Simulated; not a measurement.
Species: H. Configuration: 1s1 (the NIST ground configuration). Calculated with a radial shooting solver on a logarithmic mesh with Libxc functionals: scalar-relativistic Kohn-Sham, PBE, spin-unpolarised, spherical densities, finite nucleus; Gaussian nuclear charge, rms radius 0.8783 fm; without spin polarisation the odd electron is poorly described.

Normalised radial functions P(r) = r R(r), r in bohr:

```
   r/bohr * 1s (the largest magnitude, 0.702, reaches the edge; | marks zero)
  0.06877 |         *
  0.08006 |          *
   0.0932 |            *
   0.1094 |              *
   0.1273 |                *
   0.1482 |                  *
   0.1726 |                     *
   0.2025 |                        *
   0.2358 |                           *
   0.2745 |                              *
   0.3221 |                                  *
   0.3749 |                                      *
   0.4365 |                                         *
   0.5122 |                                             *
   0.5963 |                                                *
   0.6942 |                                                   *
   0.8082 |                                                     *
   0.9484 |                                                      *
    1.104 |                                                      *
    1.285 |                                                     *
    1.508 |                                                  *
    1.756 |                                              *
    2.044 |                                         *
    2.399 |                                   *
    2.793 |                            *
    3.251 |                      *
    3.785 |                *
    4.442 |          *
    5.171 |      *
     6.02 |   *
```

1s: eigenvalue -6.493 eV, 0 radial nodes, <r> = 1.64 bohr, 90 % of the charge inside 2.96 bohr.

The calculation behind this took 0.02 s on one thread (processor not recorded).
